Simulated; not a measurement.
Reactions of `[GaH2][GeH2][TeH]`.

Gas-phase electronic energies from the program, PBE0-D4/def2-TZVP geometries. CCSD(T)/CBS adds triple-zeta CCSD(T) − MP2 to the extrapolated MP2 energy (def2 sets, frozen cores). This one scheme is used for every species, atoms too. For atomizations the MP2-based limit and the directly extrapolated one differ by several kJ/mol either way, and by 10 to 25 for some Ge, Se and Sn compounds, so smaller differences from it don't rank the levels. DFT in def2-TZVPP. B3LYP here is the variant with VWN-RPA as its local correlation; programs differ in this. Open shells (•) are unrestricted, without spin–orbit coupling. Spin–orbit coupling would lower the free atoms: clearly for Ga, Ge; strongly for Te. Elements past krypton have def2 core potentials. Bonds to Ga, Ge, Te are less sure, by a few kJ/mol each and by 10 to 20 or more in all where they break to atoms, as the def2 sets lack core-valence functions. Scalar relativity is left out up to krypton. One conformer a species, not always the lowest. Close contacts that the SMILES don't draw, and that count in the energies: Ga···S 2.53 Å in `S[PH][GaH2]`.

| reaction | CCSD(T)/CBS(def2) (kJ/mol) |
| --- | --- |
| `[GaH2][GeH2][TeH]` + H₂ → `[GeH3][TeH]` + `[GaH3]` | 31 |
| `[GaH2][GeH2][TeH]` + GeH₄ → `[GeH3][TeH]` + `[GaH2][GeH3]` | 9 |
| `[GaH2][GeH2][TeH]` → Ga• + Ge• + 5 H• + Te• | 1856 |
| `[GaH2][GeH2][TeH]` + H₂O → `[OH][GeH2][TeH]` + `[GaH3]` | 26 |
| `[GaH2][GeH2][TeH]` + H–F → `[F][GeH2][GaH2]` + H₂Te | ? |
| `[GaH2][GeH2][TeH]` + `C#C` → `C#[C][GeH2][GaH2]` + H₂Te | 56 |
| `[GaH2][GeH2][TeH]` + `PS` → `S[PH][GaH2]` + `[GeH3][TeH]` | -21 |
| `[GaH2][GeH2][TeH]` + `C[SiH2]O` → `C[SiH2][O][GaH2]` + `[GeH3][TeH]` | ? |
| `[GaH2][GeH2][TeH]` + `[SiH3]S` → `S[SiH2][TeH]` + `[GaH2][GeH3]` | ? |
| `[GaH2][GeH2][TeH]` + `[CH3][GeH3]` → `[CH3][GeH2][TeH]` + `[GaH2][GeH3]` | 2 |

Fill in the missing values. (Best estimate.)

The program gave: `[GaH2][GeH2][TeH]` + H–F → `[F][GeH2][GaH2]` + H₂Te: +31.1 kJ/mol; `[GaH2][GeH2][TeH]` + `C[SiH2]O` → `C[SiH2][O][GaH2]` + `[GeH3][TeH]`: -40.9 kJ/mol; `[GaH2][GeH2][TeH]` + `[SiH3]S` → `S[SiH2][TeH]` + `[GaH2][GeH3]`: +8.8 kJ/mol.

Largest T1 diagnostic: 0.014, for `S[PH][GaH2]`.

Wall times of runs on species here (2 to 11 atoms): PBE0-D4/def2-TZVPP single point (21 runs), 0.05 to 4.5 s each on 2 to 4 threads; CCSD(T)/def2-TZVPP single point (21 runs), 0.1 s to 3.6 min each on 2 to 4 threads, plus one NVIDIA H100 GPU for one of the runs; PBE0-D4/def2-TZVP relaxation (21 runs), 0.15 s to 1.8 min each on 2 to 4 threads; PBE0-D4/def2-TZVP vibrational analysis (21 runs), 0.15 s to 2.8 min each on 2 to 4 threads. They ran on various AMD EPYC and Arm Neoverse processors (where recorded). Some hosts and some GPUs were shared with other jobs. The program was a development build.
